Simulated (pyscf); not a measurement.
PySCF, gas phase, ωB97X-D3(BJ)/def2-SVP geometries. Correlated levels are frozen-core, on RHF or UHF. ΔMP2 is the change of the MP2 total energy from the triple- to the quadruple-zeta basis.

**Question.** For `[O]=[Hf]([OH])[SH]` -> `[OH][Hf]([OH])=[S]`, a hydrogen shift (singlet surface; H–S broken, H–O formed), PBE/def2-TZVP gives ΔE‡ = 81.6 kJ/mol and ΔE = -31.2 kJ/mol (zero: a minimum of the reactant, though not its lowest conformer). In which direction and how far do PBE0-D3(BJ)/def2-TZVP, M06-2X/def2-TZVP, CCSD(T)/def2-TZVPP + ΔMP2(QZVPP) move these?

**Answer.** PBE0-D3(BJ): ΔE‡ = 92.7 kJ/mol, ΔE = -44.3 kJ/mol; M06-2X: ΔE‡ = 104.7 kJ/mol, ΔE = -52.7 kJ/mol; CCSD(T): ΔE‡ = 101.3 kJ/mol, ΔE = -43.1 kJ/mol. PBE's barrier lies under all of them, by 11.1 to 23.1 kJ/mol. Its reaction energy lies over all of them, by 12.0 to 21.5 kJ/mol. Low barriers are usual for a GGA, whose delocalisation error favours stretched bonds. At the saddle there is also a short H–Hf contact that neither side keeps: the H passes from S to O within a four-membered Hf–O–H–S ring, which brings it near the metal. This is the saddle that the search found; another between the same sides may lie lower. The CCSD(T) − MP2 part came from the unnamed code, without density fitting, on the same reference. The frozen core leaves the outer d or s,p core shells of the metals and heavy elements correlated in the MP2 and CC values, and def2-TZVPP describes them poorly, which can shift differences by a few kcal/mol. Elements past Kr carry the def2 core potentials, without spin-orbit coupling.
